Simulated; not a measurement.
C₆H₁₅BO₃⁺, that is B(OEt)3 with one electron fewer. Total charge 1; doublet. Geometry PBE-D4/def2-SVP, that of the neutral singlet; atoms count from 1.

| atom | x (Å) | y (Å) | z (Å) |
| --- | --- | --- | --- |
| B1 | -0.134 | 0.643 | -0.373 |
| O2 | 0.622 | -0.152 | 0.472 |
| C3 | 0.183 | -0.800 | 1.656 |
| C4 | -0.341 | 0.182 | 2.696 |
| H5 | -0.584 | -1.575 | 1.429 |
| H6 | 1.064 | -1.344 | 2.059 |
| H7 | -0.625 | -0.348 | 3.629 |
| H8 | 0.434 | 0.934 | 2.948 |
| H9 | -1.234 | 0.726 | 2.323 |
| O10 | -1.503 | 0.647 | -0.523 |
| C11 | -2.388 | -0.422 | -0.240 |
| C12 | -2.074 | -1.675 | -1.048 |
| H13 | -2.405 | -0.656 | 0.851 |
| H14 | -3.408 | -0.058 | -0.491 |
| H15 | -2.819 | -2.472 | -0.842 |
| H16 | -2.094 | -1.453 | -2.134 |
| H17 | -1.069 | -2.074 | -0.801 |
| O18 | 0.532 | 1.547 | -1.164 |
| C19 | 1.937 | 1.746 | -1.040 |
| C20 | 2.727 | 0.728 | -1.853 |
| H21 | 2.143 | 2.776 | -1.403 |
| H22 | 2.242 | 1.694 | 0.030 |
| H23 | 3.814 | 0.951 | -1.805 |
| H24 | 2.566 | -0.295 | -1.459 |
| H25 | 2.416 | 0.749 | -2.918 |

(1) Estimate the Mulliken populations from the PBE0/def2-TZVP orbitals of the program.

(2) Where does the spin sit?

(3) And the Mayer bond orders between bonded heavy atoms (over 0.3)?

Results:

(1) 
| atom | charge (e) | spin (α − β) |
| --- | --- | --- |
| B1 | 0.31 | -0.08 |
| O2 | -0.21 | 0.10 |
| C3 | -0.11 | 0.01 |
| C4 | -0.38 | 0.01 |
| H5 | 0.15 | 0.03 |
| H6 | 0.17 | 0.01 |
| H7 | 0.18 | 0.00 |
| H8 | 0.16 | 0.00 |
| H9 | 0.14 | 0.00 |
| O10 | -0.11 | 0.28 |
| C11 | -0.10 | 0.01 |
| C12 | -0.39 | 0.03 |
| H13 | 0.17 | 0.06 |
| H14 | 0.18 | 0.01 |
| H15 | 0.18 | 0.00 |
| H16 | 0.17 | 0.01 |
| H17 | 0.14 | 0.00 |
| O18 | -0.06 | 0.40 |
| C19 | -0.05 | 0.01 |
| C20 | -0.40 | 0.08 |
| H21 | 0.19 | 0.02 |
| H22 | 0.16 | 0.02 |
| H23 | 0.19 | 0.01 |
| H24 | 0.16 | 0.00 |
| H25 | 0.17 | 0.00 |
Mulliken values and Mayer orders depend strongly on the basis.

(2) Summed by element: B -0.08, O 0.78, C 0.14, H 0.16, of 1 unpaired in all. Largest on single atoms: O18 0.40, O10 0.28, O2 0.10.

(3) B1–O2 1.23 (1.38 Å); B1–O10 1.22 (1.38 Å); B1–O18 1.22 (1.37 Å); O2–C3 0.91 (1.42 Å); C3–C4 1.02 (1.52 Å); O10–C11 0.92 (1.42 Å); C11–C12 1.00 (1.52 Å); O18–C19 0.92 (1.42 Å); C19–C20 0.96 (1.52 Å).
